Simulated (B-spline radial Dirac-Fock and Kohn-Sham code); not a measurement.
Scattering functions of Cd²⁺

System: Cd²⁺, [Kr] 4d9 5p1 (not the ground configuration).

Method: Dirac-Fock orbitals of the configuration average with a finite nucleus. Computed with a radial B-spline solver. f₀ is the Fourier transform of the spherical electron density, S the Waller-Hartree incoherent function, and s = sin θ/λ.

```
s (Å⁻¹)      f₀       S
      0  46.000   0.000
   0.05  45.356   0.789
    0.1  43.637   2.562
   0.15  41.280   4.550
    0.2  38.643   6.523
   0.25  35.937   8.408
    0.3  33.293  10.165
   0.35  30.809  11.811
    0.4  28.553  13.381
   0.45  26.560  14.894
    0.5  24.830  16.352
    0.6  22.075  19.064
    0.7  20.022  21.437
    0.8  18.396  23.446
    0.9  16.992  25.131
      1  15.693  26.567
    1.1  14.448  27.826
    1.2  13.251  28.960
    1.4  11.059  30.962
    1.6   9.247  32.684
    1.8   7.866  34.170
      2   6.870  35.450
    2.5   5.462  37.941
      3   4.666  39.725
    3.5   3.978  41.049
      4   3.330  42.040
      5   2.305  43.327
      6   1.698  44.055
```

f₀ starts at the number of electrons, 46, and has fallen to half at s ≈ 0.57 Å⁻¹. The sum of ⟨r²⟩ over the electrons is 36.10 bohr².
